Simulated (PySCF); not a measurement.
A series of related molecules.

All values: CAM-B3LYP/def2-SVPD (PySCF) at PBE0-D3(BJ)/def2-SVP geometries, gas phase, one conformer each. Core orbitals are frozen in the response; Δα² is half the sum of the squared differences of the principal polarisabilities.

Question: Rank by HOMO energy, lowest first.
A. `c1coc(B2CCCC2)c1`
B. `C1CCCB1OC(F)F`
C. `CC(=O)NB1CCCC1`
D. `CN(C)B1CCCC1`
E. `COCB1CCCC1`

Answer: B (-9.77 eV), C (-9.05 eV), E (-8.86 eV), D (-8.34 eV), A (-8.14 eV).

Question: Rank by mean static polarisability, highest first.
A. `C1=COC(B2CCCC2)=C1`
B. `FC(F)OB1CCCC1`
C. `COCB1CCCC1`
D. `C1CCB(C1)N(C)C`

Answer: A (16.14 Å³), D (13.77 Å³), C (13.15 Å³), B (11.18 Å³).

Question: Rank by dipole moment, lowest first.
A. `[CH3:1][C:2](=[O:3])[NH:4][B:5]1[CH2:6][CH2:7][CH2:8][CH2:9]1` with C1–C2–N4–B5 -179°, C2–N4–B5–C6 180°, N4–B5–C6–C7 166°, B5–C6–C7–C8 32°, C6–C7–C8–C9 -40°, C7–C8–C9–B5 29°
B. `[CH3:1][N:2]([CH3:3])[B:4]1[CH2:5][CH2:6][CH2:7][CH2:8]1` with N2–B4–C5–C6 -168°, B4–C5–C6–C7 -32°, C5–C6–C7–C8 42°, C6–C7–C8–B4 -32°
C. `[CH3:1][O:2][CH2:3][B:4]1[CH2:5][CH2:6][CH2:7][CH2:8]1` with C1–O2–C3–B4 178°, O2–C3–B4–C5 175°, C3–B4–C5–C6 165°, B4–C5–C6–C7 32°, C5–C6–C7–C8 -39°, C6–C7–C8–B4 30°
D. `[F:1][CH:2]([F:3])[O:4][B:5]1[CH2:6][CH2:7][CH2:8][CH2:9]1` with F1–C2–O4–B5 69°, C2–O4–B5–C6 -179°, O4–B5–C6–C7 170°, B5–C6–C7–C8 30°, C6–C7–C8–C9 -40°, C7–C8–C9–B5 31°

Answer: C (1.19 D), B (1.44 D), D (2.40 D), A (3.54 D).

All values together:

| SMILES | formula | μ (D) | HOMO (eV) | LUMO (eV) | α (Å³) | Δα (Å³) | electrons | α per electron (Å³) | ΔSCF removal energy (eV) |
| --- | --- | --- | --- | --- | --- | --- | --- | --- | --- |
| COCB1CCCC1 | C6H13BO | 1.19 | -8.86 | 0.86 | 13.15 | 3.86 | 62 | 0.212 | 9.75 |
| CN(C)B1CCCC1 | C6H14BN | 1.44 | -8.34 | 1.02 | 13.77 | 4.62 | 62 | 0.222 | 8.94 |
| CC(=O)NB1CCCC1 | C6H12BNO | 3.54 | -9.05 | 0.59 | 13.86 | 5.26 | 68 | 0.204 | 9.78 |
| FC(F)OB1CCCC1 | C5H9BF2O | 2.40 | -9.77 | 0.79 | 11.18 | 2.98 | 70 | 0.160 | 10.53 |
| c1coc(B2CCCC2)c1 | C8H11BO | 1.31 | -8.14 | -0.24 | 16.14 | 9.09 | 72 | 0.224 | 8.82 |

Conformers: `[CH3:1][O:2][CH2:3][B:4]1[CH2:5][CH2:6][CH2:7][CH2:8]1` with C1–O2–C3–B4 178°, O2–C3–B4–C5 175°, C3–B4–C5–C6 165°, B4–C5–C6–C7 32°, C5–C6–C7–C8 -39°, C6–C7–C8–B4 30°; `[CH3:1][N:2]([CH3:3])[B:4]1[CH2:5][CH2:6][CH2:7][CH2:8]1` with N2–B4–C5–C6 -168°, B4–C5–C6–C7 -32°, C5–C6–C7–C8 42°, C6–C7–C8–B4 -32°; `[CH3:1][C:2](=[O:3])[NH:4][B:5]1[CH2:6][CH2:7][CH2:8][CH2:9]1` with C1–C2–N4–B5 -179°, C2–N4–B5–C6 180°, N4–B5–C6–C7 166°, B5–C6–C7–C8 32°, C6–C7–C8–C9 -40°, C7–C8–C9–B5 29°; `[F:1][CH:2]([F:3])[O:4][B:5]1[CH2:6][CH2:7][CH2:8][CH2:9]1` with F1–C2–O4–B5 69°, C2–O4–B5–C6 -179°, O4–B5–C6–C7 170°, B5–C6–C7–C8 30°, C6–C7–C8–C9 -40°, C7–C8–C9–B5 31°; `[cH:1]1[cH:2][o:3][c:4]([B:5]2[CH2:6][CH2:7][CH2:8][CH2:9]2)[cH:10]1` with O3–C4–B5–C6 4°, C4–B5–C6–C7 -171°, B5–C6–C7–C8 -30°, C6–C7–C8–C9 39°, C7–C8–C9–B5 -32°.

By how much does the ΔSCF value exceed −ε(HOMO) over the species that have both?

By 0.60 to 0.89 eV, 0.73 eV on average, over 5 species.

Time and hardware: 5 timed runs behind this (TDDFT CAM-B3LYP/def2-SVPD; inputs of 18 to 22 atoms) took 4.8 to 22 min of wall time each (median 12 min), on one thread of various Arm Neoverse and Intel Xeon processors. The hosts were shared with other jobs, which can slow a run.
